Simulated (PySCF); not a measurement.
Species: C₃H₆Se.
Bonds: C1–C2 (double), C2–Se3, Se3–C4. Hydrogens: H5, H6 on C1; H7 on C2; H8, H9, H10 on C4.

Torsions of this conformer, `[CH2:1]=[CH:2][Se:3][CH3:4]`: C1–C2–Se3–C4 180°.

The closed-shell ground state was solved at several levels (PySCF, density fitting, gas phase). Isolated species at its GFN2-xTB geometry (one conformer only). Relativistic effects, spin–orbit coupling among them, are left out although an element past zinc is present.

```
                       level  basis functions  total energy (Eh)  HOMO (eV)  LUMO (eV)  gap (eV)  dipole (D)
             B3LYP/def2-SVPD              149         -2519.1161      -5.77      -0.26      5.51        1.42
B3LYP/pcJ-1 (pcSseg-1 on Se)              182         -2519.2500      -5.71       0.00      5.71        1.42
```

Problem. What might PBE0/pcSseg-1 (122 basis functions) give for the same quantities?

Solution. Total energy -2518.7459 Eh, HOMO -5.96 eV, LUMO 0.18 eV, gap 6.14 eV, dipole 1.48 D.

Problem. Over all these levels, which gives the widest orbital gap and which the narrowest?

Solution. PBE0/pcSseg-1 (global hybrid, 25 % exact exchange) has the widest, 6.14 eV, and B3LYP/def2-SVPD (global hybrid, 20 % exact exchange) the narrowest, 5.51 eV. Functional and basis both differ between the two, so the spread mixes both effects.

Problem. How far do the dipole and the HOMO energy spread over the levels?

Solution. The dipole runs from 1.42 to 1.48 D (mean 1.44 D) and the HOMO from -5.96 to -5.71 eV.

Run times: 3 timed runs behind this (inputs of 10 atoms) took 12 to 25 s of wall time each, on one thread (processor not recorded). Of these: TDDFT B3LYP/def2-SVPD, 12 s; PBE0/pcSseg-1 NMR shielding, 14 s. Each time covers all that its run computed.
